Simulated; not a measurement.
A made-up structure of CH5BSi2, closed shell:

```xyz
9
angstrom
B -0.1558 2.7589 -1.2897
Si -0.0677 0.9990 -0.4638
C 0.0043 -0.4665 0.2204
Si 0.1099 -2.1061 0.9854
H -0.2684 3.7118 -0.5871
H -0.0954 2.8340 -2.4750
H 0.1684 -0.6792 1.2458
H 1.5473 -2.4507 1.1661
H -0.5532 -2.1357 2.3172
```

It is relaxed with PBE-D4/def2-SVP and then PBE0-D4/def2-TZVP. Atoms count as bonded within 1.22 times the sum of their covalent radii (H–H: 0.88 Å). The end point is not checked to be a true minimum.

Does its bonding change? (Judge from chemistry; the calculation decides.)

The calculation gives: Yes. Formed: Si2–Si4; broken: Si4–H7.

Where it ends: The first stage lowers the energy by 3.34 eV in 42 steps. It ends as CH₅BSi₂ ([BH2][Si]1[CH][SiH2]1):
B1  (0.213, 2.236, -1.210)
Si2  (0.052, 0.524, -0.245)
C3  (-0.662, -0.055, 1.223)
Si4  (0.384, -1.463, 0.727)
H5  (-0.727, 2.694, -1.784)
H6  (1.273, 2.780, -1.266)
H7  (-1.220, 0.288, 2.084)
H8  (-0.209, -2.666, 0.085)
H9  (1.586, -1.874, 1.506)
(Å)

Labels in which every atom is bracketed show which atoms are joined, not bond orders.

For scale, one of the runs: PBE0-D4/def2-TZVP relaxation, 166 basis functions, launched by `dft run in.yaml --threads 2 --pin off --events-out ev --progress --plain --max-ram 4352MiB`. Hardware: 2 CPU threads of an Arm Neoverse V2, shared host. Wall time about 51 s.
